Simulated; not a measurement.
The numbers below are computed, except where a source is named.
The selenium ion Se4+, configuration [Ar] 3d10 4s2. Code: a radial shooting solver on a logarithmic mesh with Libxc functionals. Model: non-relativistic Kohn-Sham, exchange-only PBE, spin-polarised, spherical densities, point nucleus.

Normalised radial functions P(r) = r R(r), r in bohr:

```
   r/bohr * 3s, o 3p, + 3d (the largest magnitude, 1.47, reaches the edge; | marks zero, & curves that meet)
 0.003205                             &  *
 0.004743                             &   *
 0.006963                             &    *
  0.01031                             +o    *
  0.01525                             +o      *
  0.02239                             +  o    *
  0.03314                             +    o *
  0.04904                             |+ *    o
    0.072                         *   | +         o
   0.1066                 *           |    +        o
   0.1564               *             |        +o
   0.2315                          o* |               +
   0.3426          o                  |                *    +
    0.503   o                         |                      +   *
   0.7444          o                  |                 + *
    1.102                     o       |      *  +
    1.617                           o |*  +
    2.394                             &+
    3.514                             &
    5.201                             &
```

3s: eigenvalue -255.72 eV, 2 radial nodes at r = 0.0587, 0.244 bohr, <r> = 0.585 bohr, 90 % of the charge inside 0.871 bohr. 3p: eigenvalue -200.97 eV, 1 radial node at r = 0.217 bohr, <r> = 0.593 bohr, 90 % of the charge inside 0.907 bohr. 3d: eigenvalue -103.97 eV, 0 radial nodes, <r> = 0.622 bohr, 90 % of the charge inside 1.03 bohr.

Cost: the run behind this took 0.14 s on one thread (processor not recorded).
